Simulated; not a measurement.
Compare A (`CC[BH][GeH3]`) with its isomer B (`C[BH][GeH2][CH3]`).

Computed with an electronic-structure code on PBE0-D4/def2-TZVP structures; ΔE is electronic, products minus reactants. CCSD(T)/CBS is the MP2 limit (def2-TZVPP, def2-QZVPP) plus CCSD(T) − MP2 in def2-TZVPP, frozen cores. Functionals use def2-TZVPP. B3LYP here is the variant with VWN-RPA as its local correlation; programs differ in this. For Ge outer-core shells are correlated without core-valence functions, which leaves a few kJ/mol of doubt a bond. Scalar relativity is left out up to krypton. One conformer a species, not always the lowest.

Q: Which isomer does CCSD(T)/CBS put lower? Give the gap. (An estimate is asked.)

A: The calculation gave: B, by 8.0 kcal/mol.

Q: Give E(B) − E(A) in kcal/mol with B2PLYP, r2SCAN-D4, PBE-D4, HF/def2-TZVPP, B3LYP, PBE0-D4, CCSD(T)/def2-TZVPP. (Estimate.)

A: the program gave: B2PLYP -8.4, r2SCAN-D4 -8.0, PBE-D4 -7.5, HF/def2-TZVPP -7.7, B3LYP -8.2, PBE0-D4 -7.5, CCSD(T)/def2-TZVPP -8.2. None reverses the order clearly.

Largest T1 diagnostic: 0.011.

Wall times of runs on species here (13 atoms): PBE-D4/def2-TZVPP single point (2 runs), 2.9 to 3.4 s each; CCSD(T)/def2-TZVPP single point (2 runs), 4.3 to 4.6 min each. They ran on 4 threads of Arm Neoverse V1. The hosts were shared with other jobs. The program was a development build.
